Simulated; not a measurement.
Numerical settings for neutral thorium, [Rn] 6d2 7s2. Calculated with a radial shooting solver on a logarithmic mesh with Libxc functionals: non-relativistic Kohn-Sham, LDA (Slater exchange, Perdew-Wang correlation), spin-polarised, spherical densities, point nucleus; open shells are filled with parallel spins first (spin-orbit coupling, left out, can overturn this in heavy ions); relativity is left out, which matters for an element this heavy. The defaults (mesh step 0.008 in ln r, mesh end at 40 bohr or more with all orbitals vanishing there, Anderson mixing 0.5 over 9 steps, residual threshold near 1e-9 with the energy settled to 1e-9 hartree or 1e-11 of itself, here a cap of 97 iterations) give E = -24353.811 hartree and 7s at -3.458 eV in 13 iterations. Run on one thread of a shared host, so times are rough (Intel(R) Xeon(R) 6975P-C): 0.18 s of CPU time, 0.18 s wall, 13 iterations on 2728 mesh points. Changes against that run (0 stands for a change within the tolerance of the run):

setting                     iterations  converged  E (mhartree)  e(7s) (meV)  CPU (s)
mesh step in ln r 0.12               4         no      diverged            -     0.01
mesh step in ln r 0.02              13        yes      +0.00204            0     0.08
mesh step in ln r 0.003             13        yes             0            0     0.46
mesh end (bohr) 400                 13        yes             0            0     0.18
mesh end (bohr) 20                  13        yes             0      +0.0304     0.17
residual threshold 1e-05             8        yes             0       -0.215     0.14
residual threshold 1e-13            23        yes             0            0     0.25
mixing 0.05                         18        yes             0            0     0.25
linear mixing, mixing 0.8           41        yes             0            0     0.49
linear mixing, mixing 0.05          97         no      +0.00607        -16.7      1.1
mixing history 2                    19        yes             0            0     0.23
iteration cap 5                      5         no      +0.00142        +3.68      0.1

No run marked as converged misses the energy by more than 1 mhartree. A mesh that ends early acts as a hard wall.
